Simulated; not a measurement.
**Question.** Predict a relaxed structure of Ti(C5H4CH2OH)Cl3 (C₆H₇Cl₃OTi), charge 0, singlet, at r2SCAN-D4/def2-SVP.

**Answer.** 
```xyz
18

Ti    1.334   -0.965   -0.303
C    -0.667    0.194    0.034
C    -1.989   -0.480   -0.207
O    -3.030    0.138    0.521
C     0.036    0.216    1.273
C     1.242    0.935    1.090
C     1.280    1.395   -0.258
C     0.100    0.954   -0.902
H    -2.187   -0.517   -1.296
H    -1.944   -1.522    0.148
H    -3.088    1.056    0.222
H    -0.281   -0.291    2.184
H     2.032    1.069    1.829
H     2.102    1.940   -0.722
H    -0.148    1.092   -1.955
Cl    0.615   -1.791   -2.235
Cl    1.065   -2.656    1.105
Cl    3.528   -0.766   -0.528
```
The metal has 8 neighbours: C 2.34 Å, C 2.36 Å, C 2.36 Å, C 2.36 Å, C 2.36 Å, Cl 2.22 Å, Cl 2.22 Å, Cl 2.22 Å. This is one stationary point.

Time and hardware: the r2SCAN-D4/def2-SVP relaxation behind this (18 atoms in its input) took 38 s of wall time on 4 threads of Arm Neoverse V2. The host was shared, and the program was a development build.
